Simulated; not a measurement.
Values are calculated unless marked as measured or tabulated.
Isoelectronic series with 38 electrons, all held in the configuration [Kr] 5s2, which need not be the ground one along the series. Code: a radial shooting solver on a logarithmic mesh with Libxc functionals. Model: scalar-relativistic Kohn-Sham, BLYP, spin-polarised, spherical densities, finite nucleus; Fermi nuclear charge, rms radius of each element as measured or else 0.836 A^(1/3) + 0.57 fm. Total energies (hartree) and mean radii <r> (bohr):

ion    E (hartree)      5s      4p      4s       3d
Sr     -3179.94401   4.309   1.570   1.356   0.4985
Pd8+   -5025.87569   1.805  0.9446  0.8893   0.3555
Xe16+  -7342.79350   1.237  0.6921  0.6662   0.2774
Sm24+  -10151.8078  0.9492  0.5483  0.5321   0.2276
Yb32+  -13481.7915  0.7697  0.4539  0.4411   0.1929
Pt40+  -17370.8186  0.6453  0.3867  0.3747   0.1672
Rn48+  -21868.7215  0.5529  0.3361  0.3236   0.1474
Pu56+  -27042.8290  0.4808  0.2964  0.2827   0.1317
No64+  -32987.3310  0.4224  0.2645  0.2488   0.1188
Ds72+  -39831.2009  0.3736  0.2381  0.2198   0.1081
Og80+  -47770.6313  0.3316  0.2158  0.1945  0.09906

Cost: 11 timed runs behind this took 0.19 to 0.24 s of wall time each (median 0.21 s), on one thread (processor not recorded).
